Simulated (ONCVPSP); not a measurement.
**PBEsol ONCV dataset for Sb (Z = 51), scalar-relativistic all-electron reference.**

- Element: antimony
- Generator: ONCVPSP 4.0.1
- Type: optimised norm-conserving Vanderbilt (ONCV)
- Functional: PBEsol
- Relativity: scalar-relativistic
- Frozen core: [Kr]
- Valence charge: 15
- Reference configuration: 4d10 5s2 5p3
- Partial waves: 5s: rc 1.75 bohr, ncon 3, nbas 7, qcut 3.3 1/bohr, 3 projectors, debl 1.4 Ha; 5p: rc 2.15 bohr, ncon 4, nbas 8, qcut 4.3 1/bohr, 2 projectors, debl 3.5 Ha; 4d: rc 1.25 bohr, ncon 4, nbas 9, qcut 10.7 1/bohr, 2 projectors, debl 2.1 Ha
- Local potential: polynomial inside 0.95 bohr (lpopt 5, dvloc0 6 Ha)
- Core correction: Teter function, fcfact 4, rcfact 1.55

All-electron outer shells of the reference configuration (PBEsol, scalar-relativistic, ld1.x):

```
shell  level (eV)  outermost node (bohr)  outermost maximum (bohr)
   4s     -148.62                   0.39                      0.73
   4p     -101.63                   0.39                      0.76
   4d      -33.45                   0.38                      0.84
   5s      -12.88                   0.95                      1.90
   5p       -4.84                   1.04                      2.35
```

(1) Does this generation succeed?

Results:

(1) No. ONCVPSP 4.0.1 stopped with "oncvpsp: lschvkbb ERROR 1 0 100": the bound-state solver with the separable projectors failed.

Run time: the ONCVPSP run behind this lasted 1.9 s of wall time on one thread (processor not recorded).
